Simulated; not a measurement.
Basis sets compared for In(AsMe3)Et3 (C₉H₂₄AsIn). Total charge 0; singlet. Geometry r2SCAN-D4/def2-SVP. The program on 4 threads of AMD EPYC 7R43 on a shared host; times are rough, and most runs start from earlier orbitals.

Cartesian coordinates in Å:
```
In -0.139 1.479 0.260
As 0.127 -1.338 -0.235
C 1.906 -2.126 -0.048
C -0.914 -2.557 0.883
C -0.360 -1.994 -2.011
H 1.887 -3.202 -0.279
H 2.260 -1.977 0.982
H 2.601 -1.616 -0.731
H -0.650 -2.394 1.939
H -1.984 -2.338 0.757
H -0.719 -3.606 0.612
H -1.407 -1.732 -2.219
H 0.276 -1.505 -2.763
H -0.233 -3.086 -2.076
C 1.893 1.992 -0.437
C 2.143 1.639 -1.903
H 2.625 1.484 0.218
H 2.046 3.074 -0.273
H 3.166 1.891 -2.241
H 2.006 0.559 -2.099
H 1.445 2.165 -2.578
C -0.514 1.258 2.426
C 0.639 0.599 3.182
H -1.449 0.684 2.561
H -0.718 2.262 2.840
H 0.439 0.483 4.264
H 0.863 -0.414 2.796
H 1.575 1.177 3.091
C -1.853 1.755 -1.107
C -3.082 0.934 -0.721
H -1.523 1.508 -2.133
H -2.103 2.832 -1.124
H -3.932 1.072 -1.417
H -2.867 -0.151 -0.702
H -3.451 1.192 0.287
```

In the def2 sets In takes a core potential; there is no spin–orbit coupling.

Binding counts from free atoms (In doublet, As quartet, C triplet, H doublet) in the same basis, without a counterpoise term.

```csv
level,functions,energy (Eh),HOMO (eV),LUMO (eV),binding per atom (eV),wall time
PBE-D4/def2-SVP,304,-2782.0273,-4.75,-0.12,3.88,9.5 s
PBE0-D4/def2-SVP,304,-2782.1775,-5.90,0.69,3.85,19 s
```

Question: Estimate the rows for PBE-D4/def2-TZVP (with forces), PBE0-D4/def2-TZVP.

Answer: 
```tsv
level	functions	energy (Eh)	HOMO (eV)	LUMO (eV)	binding per atom (eV)	wall time
PBE-D4/def2-TZVP (with forces)	521	-2782.7086	-4.86	-0.42	3.86	24 s
PBE0-D4/def2-TZVP	521	-2782.8442	-5.95	0.37	3.82	51 s
```
